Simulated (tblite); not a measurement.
A geometry optimisation, step by step.

C₆H₈BBrF₂.
SMILES with atom numbers: `[CH2:1]=[C:2]1[CH2:3][CH2:4][C@@H:5]([Br:6])[C@@H:7]1[B:8]([F:9])[F:10]` (hydrogens: H11, H12 on C1; H13, H14 on C3; H15, H16 on C4; H17 on C5; H18 on C7)

Computed with GFN2-xTB (tblite), gas phase: L-BFGS steps from a force-field or distance-geometry start until the largest atomic force falls under 0.01 eV/Å. 9 of its 69 geometries are shown.

Step 0: E = -864.3876 eV, largest atomic force 3.778 eV/Å
```
atom  x, y, z in Å  |  force x, y, z in eV/Å
C1      2.099   -0.819    0.258   -1.599   0.405  -0.291
C2      0.924   -0.180    0.034    2.830  -1.227   0.527
C3      0.806    1.295    0.058   -0.381   0.878  -0.129
C4     -0.693    1.553   -0.173   -0.402   0.406   0.915
C5     -1.267    0.255   -0.759   -0.515   0.532   0.148
Br6    -1.252    0.370   -2.715   -0.079  -0.057  -0.066
C7     -0.348   -0.878   -0.296   -0.691  -0.746   0.122
B8     -0.932   -1.621    1.004   -0.991  -1.207   1.782
F9     -1.216   -3.045    0.952    0.635   3.679   0.581
F10    -1.216   -0.883    2.213    0.591  -2.198  -2.898
H11     2.989   -0.254    0.476   -0.031  -0.180  -0.014
H12     2.141   -1.902    0.219    0.168   0.358   0.044
H13     1.125    1.723    1.037   -0.006  -0.224  -0.831
H14     1.396    1.734   -0.780   -0.201  -0.192   0.670
H15    -0.869    2.437   -0.816   -0.043  -0.501   0.350
H16    -1.183    1.737    0.829    0.343  -0.139  -0.992
H17    -2.324    0.119   -0.452    0.485   0.006  -0.374
H18    -0.188   -1.634   -1.100   -0.112   0.408   0.457
```

Step 8: E = -865.1783 eV, largest atomic force 0.170 eV/Å
```
atom  x, y, z in Å  |  force x, y, z in eV/Å
C1      2.097   -0.829    0.261   -0.021   0.013  -0.004
C2      0.960   -0.195    0.044   -0.024  -0.018  -0.051
C3      0.789    1.297    0.054   -0.010   0.007  -0.004
C4     -0.705    1.553   -0.149    0.009   0.005  -0.012
C5     -1.271    0.273   -0.754    0.037   0.003   0.019
Br6    -1.258    0.368   -2.719    0.009   0.038  -0.070
C7     -0.358   -0.869   -0.285   -0.044  -0.095   0.134
B8     -0.940   -1.617    0.996    0.013   0.060  -0.011
F9     -1.198   -2.905    1.018    0.036  -0.037  -0.013
F10    -1.211   -0.998    2.123   -0.030   0.072   0.052
H11     2.996   -0.281    0.474    0.074  -0.037   0.023
H12     2.167   -1.901    0.226    0.037  -0.050   0.009
H13     1.140    1.722    0.993    0.046   0.038   0.018
H14     1.385    1.733   -0.751   -0.031   0.014  -0.042
H15    -0.887    2.413   -0.792   -0.042   0.029   0.045
H16    -1.189    1.735    0.811   -0.033  -0.039   0.034
H17    -2.317    0.119   -0.489   -0.016  -0.007  -0.071
H18    -0.208   -1.611   -1.072   -0.009   0.005  -0.057
```

Step 17: E = -865.2012 eV, largest atomic force 0.211 eV/Å
```
atom  x, y, z in Å  |  force x, y, z in eV/Å
C1      2.100   -0.845    0.257   -0.055  -0.008   0.064
C2      0.966   -0.201    0.045   -0.049   0.000  -0.205
C3      0.781    1.290    0.032    0.018   0.102   0.009
C4     -0.721    1.531   -0.116   -0.030   0.076   0.068
C5     -1.258    0.276   -0.783   -0.030   0.037   0.026
Br6    -1.170    0.435   -2.744    0.122  -0.012  -0.050
C7     -0.363   -0.862   -0.279   -0.092  -0.132  -0.012
B8     -0.937   -1.581    1.021   -0.012   0.070  -0.091
F9     -1.121   -2.882    1.069    0.016   0.061   0.116
F10    -1.260   -0.928    2.117   -0.020  -0.066  -0.001
H11     3.019   -0.336    0.482    0.009   0.134  -0.018
H12     2.162   -1.917    0.231   -0.065  -0.115  -0.021
H13     1.179    1.738    0.938    0.042   0.103   0.110
H14     1.311    1.730   -0.813    0.090  -0.065  -0.076
H15    -0.942    2.435   -0.682   -0.013  -0.011  -0.029
H16    -1.199    1.626    0.858    0.010  -0.026   0.147
H17    -2.316    0.113   -0.590   -0.055  -0.029   0.059
H18    -0.241   -1.617   -1.055    0.113  -0.119  -0.095
```

Step 26: E = -865.2421 eV, largest atomic force 0.079 eV/Å
```
atom  x, y, z in Å  |  force x, y, z in eV/Å
C1      2.068   -0.864    0.252    0.023  -0.014   0.029
C2      0.950   -0.205    0.014   -0.014  -0.022  -0.005
C3      0.771    1.289   -0.003   -0.009   0.009  -0.009
C4     -0.743    1.495   -0.050   -0.005   0.011   0.000
C5     -1.247    0.282   -0.815   -0.004   0.010   0.033
Br6    -0.967    0.535   -2.748    0.009   0.012  -0.006
C7     -0.380   -0.872   -0.306   -0.056  -0.008   0.027
B8     -0.936   -1.527    1.034    0.008  -0.013  -0.030
F9     -0.996   -2.829    1.200    0.021  -0.043   0.037
F10    -1.337   -0.833    2.078   -0.011   0.019  -0.045
H11     2.988   -0.356    0.474    0.056   0.055   0.002
H12     2.105   -1.938    0.232    0.013  -0.051  -0.006
H13     1.235    1.775    0.852    0.006  -0.026   0.055
H14     1.235    1.694   -0.905    0.011  -0.001  -0.052
H15    -1.029    2.438   -0.510   -0.011   0.031  -0.061
H16    -1.163    1.466    0.957    0.005  -0.016   0.034
H17    -2.317    0.108   -0.707   -0.024   0.006  -0.006
H18    -0.244   -1.653   -1.060   -0.017   0.043   0.001
```

Step 34: E = -865.2456 eV, largest atomic force 0.064 eV/Å
```
atom  x, y, z in Å  |  force x, y, z in eV/Å
C1      2.068   -0.864    0.256    0.013  -0.005  -0.014
C2      0.947   -0.210    0.014   -0.028  -0.028  -0.013
C3      0.770    1.284   -0.006   -0.007   0.007   0.004
C4     -0.743    1.497   -0.046   -0.011  -0.007  -0.004
C5     -1.251    0.285   -0.810    0.003  -0.011   0.006
Br6    -0.952    0.545   -2.743   -0.018   0.005   0.005
C7     -0.386   -0.875   -0.307   -0.060  -0.022  -0.006
B8     -0.937   -1.536    1.031    0.009   0.010   0.005
F9     -0.973   -2.835    1.228    0.032   0.031  -0.011
F10    -1.355   -0.824    2.058   -0.029  -0.013  -0.008
H11     2.986   -0.347    0.468    0.031   0.036   0.014
H12     2.115   -1.938    0.236   -0.006  -0.034   0.004
H13     1.238    1.762    0.853    0.011   0.013   0.013
H14     1.233    1.686   -0.911    0.008   0.008  -0.003
H15    -1.034    2.437   -0.513    0.026   0.001   0.015
H16    -1.155    1.466    0.966   -0.009   0.014  -0.019
H17    -2.324    0.116   -0.713    0.031   0.003   0.007
H18    -0.254   -1.643   -1.073    0.005  -0.010   0.005
```

Step 42: E = -865.2495 eV, largest atomic force 0.050 eV/Å
```
atom  x, y, z in Å  |  force x, y, z in eV/Å
C1      2.071   -0.870    0.251   -0.038   0.012   0.017
C2      0.942   -0.228    0.008   -0.033   0.032  -0.011
C3      0.772    1.268   -0.004   -0.019   0.046   0.001
C4     -0.739    1.496   -0.040   -0.021  -0.002  -0.009
C5     -1.255    0.291   -0.810    0.002  -0.009  -0.003
Br6    -0.954    0.567   -2.739   -0.016  -0.012  -0.021
C7     -0.399   -0.880   -0.316   -0.031   0.006   0.008
B8     -0.940   -1.531    1.029    0.020  -0.007   0.012
F9     -0.882   -2.822    1.266    0.020   0.011   0.004
F10    -1.431   -0.821    2.024   -0.026  -0.015  -0.016
H11     2.975   -0.325    0.462    0.018  -0.046   0.005
H12     2.135   -1.944    0.247    0.001   0.002  -0.026
H13     1.247    1.742    0.852    0.014  -0.003   0.023
H14     1.230    1.673   -0.911    0.025  -0.005  -0.003
H15    -1.013    2.442   -0.504    0.001  -0.015  -0.007
H16    -1.161    1.472    0.967    0.036  -0.015  -0.001
H17    -2.328    0.128   -0.713    0.026  -0.003   0.009
H18    -0.278   -1.651   -1.081    0.020   0.022   0.019
```

Step 51: E = -865.2577 eV, largest atomic force 0.155 eV/Å
```
atom  x, y, z in Å  |  force x, y, z in eV/Å
C1      2.058   -0.882    0.247   -0.011  -0.028  -0.012
C2      0.933   -0.234    0.010    0.001   0.016  -0.072
C3      0.781    1.262   -0.001   -0.025   0.056  -0.001
C4     -0.727    1.503   -0.044   -0.053  -0.024   0.004
C5     -1.262    0.305   -0.814    0.019  -0.058   0.048
Br6    -0.993    0.573   -2.749    0.011  -0.007   0.024
C7     -0.413   -0.872   -0.322   -0.028  -0.012   0.019
B8     -0.940   -1.523    1.029    0.000  -0.087   0.076
F9     -0.665   -2.769    1.355   -0.035   0.150  -0.014
F10    -1.622   -0.859    1.944    0.058  -0.072  -0.107
H11     2.965   -0.346    0.467    0.021  -0.023  -0.002
H12     2.121   -1.954    0.221   -0.008  -0.051   0.020
H13     1.258    1.719    0.864   -0.014   0.047   0.028
H14     1.260    1.663   -0.898   -0.010   0.007  -0.029
H15    -1.002    2.453   -0.503    0.035  -0.018   0.012
H16    -1.138    1.470    0.967   -0.027   0.025  -0.014
H17    -2.336    0.147   -0.700    0.070   0.023   0.006
H18    -0.287   -1.648   -1.083   -0.003   0.056   0.015
```

Step 60: E = -865.2633 eV, largest atomic force 0.037 eV/Å
```
atom  x, y, z in Å  |  force x, y, z in eV/Å
C1      2.052   -0.899    0.238    0.008   0.001   0.013
C2      0.938   -0.230    0.004    0.005   0.007  -0.001
C3      0.785    1.268    0.001   -0.019   0.011   0.008
C4     -0.724    1.507   -0.042   -0.026  -0.006  -0.014
C5     -1.261    0.308   -0.806   -0.003  -0.032   0.007
Br6    -1.003    0.564   -2.743    0.003   0.020   0.003
C7     -0.410   -0.866   -0.321    0.003  -0.008   0.005
B8     -0.929   -1.525    1.027   -0.032  -0.010   0.000
F9     -0.554   -2.724    1.415   -0.002   0.027  -0.006
F10    -1.721   -0.902    1.877    0.006  -0.012   0.001
H11     2.972   -0.390    0.464    0.018   0.012  -0.013
H12     2.090   -1.973    0.213   -0.016  -0.009   0.002
H13     1.250    1.733    0.869    0.035  -0.013  -0.001
H14     1.262    1.674   -0.896   -0.015  -0.003   0.008
H15    -0.994    2.456   -0.505    0.006   0.009  -0.003
H16    -1.143    1.481    0.967    0.015   0.015  -0.007
H17    -2.333    0.157   -0.682    0.006  -0.013  -0.002
H18    -0.285   -1.634   -1.089    0.008   0.006   0.002
```

Step 68: E = -865.2640 eV, largest atomic force 0.009 eV/Å
```
atom  x, y, z in Å  |  force x, y, z in eV/Å
C1      2.051   -0.900    0.239    0.003  -0.002  -0.006
C2      0.939   -0.229    0.004    0.002   0.002   0.003
C3      0.784    1.268    0.001   -0.003   0.004  -0.002
C4     -0.725    1.508   -0.040   -0.006   0.000  -0.003
C5     -1.261    0.307   -0.804    0.000  -0.008   0.003
Br6    -1.001    0.573   -2.740    0.000   0.006  -0.001
C7     -0.409   -0.866   -0.320    0.004  -0.003   0.003
B8     -0.933   -1.525    1.025    0.004   0.001   0.004
F9     -0.534   -2.711    1.427   -0.007  -0.001  -0.001
F10    -1.742   -0.911    1.865   -0.007  -0.006  -0.001
H11     2.976   -0.395    0.457   -0.001   0.005  -0.001
H12     2.081   -1.975    0.215    0.003  -0.004   0.003
H13     1.259    1.729    0.866    0.000   0.002  -0.002
H14     1.255    1.675   -0.898    0.005  -0.003  -0.003
H15    -0.992    2.455   -0.505   -0.002   0.006   0.000
H16    -1.143    1.486    0.969    0.003  -0.001   0.002
H17    -2.332    0.151   -0.682    0.000   0.005   0.000
H18    -0.282   -1.632   -1.090    0.000  -0.003   0.002
```

Question: Summarise the path.

Answer: The energy falls by 0.8765 eV from step 0 to step 68; nine tenths of that is first reached at step 8. It falls at every step. The largest force goes from 3.778 to 0.009 eV/Å. Among the bonds B8–F9 changes most, from 1.453 to 1.314 Å; the atoms move by 0.310 Å rms after alignment.

Question: Follow the three bonds and two angles with the largest change from start to end.

Answer: 
| step | E above end (eV) | largest force (eV/Å) | B8–F9 (Å) | B8–F10 (Å) | C4–H16 (Å) | F9–B8–F10 (°) | C3–C2–C7 (°) |
| --- | --- | --- | --- | --- | --- | --- | --- |
| 0 | 0.8765 | 3.778 | 1.453 | 1.445 | 1.131 | 119.5 | 113.8 |
| 3 | 0.1462 | 0.772 | 1.321 | 1.322 | 1.089 | 120.0 | 111.4 |
| 6 | 0.0912 | 0.119 | 1.314 | 1.315 | 1.090 | 114.6 | 110.6 |
| 9 | 0.0835 | 0.151 | 1.315 | 1.316 | 1.092 | 113.9 | 110.0 |
| 12 | 0.0796 | 0.082 | 1.315 | 1.316 | 1.093 | 114.1 | 110.0 |
| 15 | 0.0737 | 0.177 | 1.314 | 1.315 | 1.090 | 114.7 | 109.6 |
| 18 | 0.0548 | 0.272 | 1.317 | 1.317 | 1.091 | 115.3 | 108.3 |
| 21 | 0.0340 | 0.156 | 1.315 | 1.315 | 1.093 | 114.3 | 108.6 |
| 24 | 0.0249 | 0.128 | 1.314 | 1.316 | 1.093 | 114.1 | 109.2 |
| 27 | 0.0213 | 0.078 | 1.315 | 1.317 | 1.092 | 114.1 | 109.1 |
| 30 | 0.0196 | 0.051 | 1.314 | 1.317 | 1.092 | 114.1 | 109.1 |
| 33 | 0.0189 | 0.047 | 1.315 | 1.317 | 1.092 | 114.1 | 109.1 |
| 35 | 0.0180 | 0.057 | 1.315 | 1.317 | 1.092 | 114.1 | 109.1 |
| 38 | 0.0167 | 0.064 | 1.314 | 1.317 | 1.092 | 114.0 | 109.0 |
| 41 | 0.0150 | 0.052 | 1.314 | 1.317 | 1.092 | 114.1 | 108.9 |
| 44 | 0.0134 | 0.083 | 1.315 | 1.318 | 1.092 | 114.3 | 108.9 |
| 47 | 0.0111 | 0.071 | 1.314 | 1.317 | 1.092 | 114.4 | 109.1 |
| 50 | 0.0082 | 0.100 | 1.314 | 1.317 | 1.093 | 114.2 | 109.1 |
| 53 | 0.0051 | 0.053 | 1.314 | 1.318 | 1.092 | 114.1 | 109.0 |
| 56 | 0.0027 | 0.047 | 1.314 | 1.318 | 1.092 | 114.2 | 108.9 |
| 59 | 0.0010 | 0.045 | 1.314 | 1.318 | 1.093 | 114.3 | 108.9 |
| 62 | 0.0004 | 0.039 | 1.314 | 1.318 | 1.092 | 114.4 | 108.9 |
| 65 | 0.0001 | 0.017 | 1.314 | 1.318 | 1.092 | 114.3 | 108.9 |
| 68 | 0.0000 | 0.009 | 1.314 | 1.318 | 1.092 | 114.3 | 108.9 |

What follows is the cost of the whole relaxation. On Arm Neoverse N1, one thread, no GPU, shared host with 64 logical CPUs at a one-minute load of 60, this took 1.1 s.
